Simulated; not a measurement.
Born–Oppenheimer molecular dynamics of FH2NSn (5 atoms, charge 0, multiplicity 1). It goes on from the last frame of an earlier run, with new velocities.

Method: RKS PBE-D4/def2-SVP.

```
ensemble        : NVT, Nosé–Hoover chain
time step       : 3 fs
steps asked     : 40
set temperature : 500 K
thermostat      : time constant 20 fs, chain length 3
seed            : 411195
```

First frame:

```xyz
5
Properties=species:S:1:pos:R:3
N -0.272 0.463 -0.404
Sn 0.347 -0.054 1.473
F 0.953 -1.765 0.681
H -0.705 1.330 -0.771
H -0.226 -0.279 -1.119
```

(1) What does the run give?

(2) What happens to the structure?

(3) How do temperature and energy run in time?

Answers

(1) All steps were run.

```
steps done                                               : 40
time covered                                             : 120 fs
mean temperature over the second half                    : 5463 K
spread of the potential energy over the second half      : 645.6 meV per atom
mean potential energy of the second half above the start : 2131.8 meV per atom
```

The conserved energy changed by up to 37000 meV per atom, so the integration failed: the time step of 3 fs is too long for the fastest motions that this run met, and the later frames carry no physical meaning.

(2) Parted: N1–H4 1.04 → 5.77 Å. It ends as FHNSn + H. Pairs count as bonded within 1.25 times the sum of covalent radii (0.12 Å more for H–H). This is one draw of velocities; another would differ in detail.

(3) 
```tsv
time (fs)	T (K)	potential energy less start (eV)	conserved less start (meV/atom)
0.0	500	0.000	0.00
3.0	1355	0.688	204.94
6.0	2685	2.985	784.57
9.0	1053	3.273	750.68
12.0	10925	4.539	2047.72
15.0	25949	6.925	5700.94
18.0	8739	8.846	6148.90
21.0	2355	9.384	6142.43
24.0	3557	7.928	6140.78
27.0	6118	9.914	7094.72
30.0	21415	12.193	10836.18
33.0	3978	12.912	10821.71
36.0	1219	13.047	10820.31
39.0	504	13.072	10819.85
42.0	267	13.068	10819.61
45.0	170	13.059	10819.49
48.0	120	13.052	10819.44
51.0	91	13.048	10819.44
54.0	74	13.043	10819.45
57.0	67	13.038	10819.46
60.0	68	13.031	10819.47
63.0	78	13.021	10819.48
66.0	96	13.008	10819.49
69.0	126	12.991	10819.51
72.0	170	12.969	10819.54
75.0	235	12.938	10819.58
78.0	329	12.897	10819.64
81.0	464	12.841	10819.74
84.0	656	12.761	10819.94
87.0	927	12.644	10820.32
90.0	1303	12.464	10821.06
93.0	1803	12.178	10822.52
96.0	2430	11.711	10825.65
99.0	3206	10.934	10833.00
102.0	4307	9.578	10850.66
105.0	6149	7.072	10885.01
108.0	4175	4.028	10530.55
111.0	5686	1.655	10599.44
114.0	32086	10.447	19377.00
117.0	45770	7.463	36958.29
120.0	4664	7.207	36885.80
```

Time of the run: 33 s on 1 thread of Intel(R) Xeon(R) Platinum 8375C CPU @ 2.90GHz (Ice Lake) (shared host), peak memory 0.23 GiB.
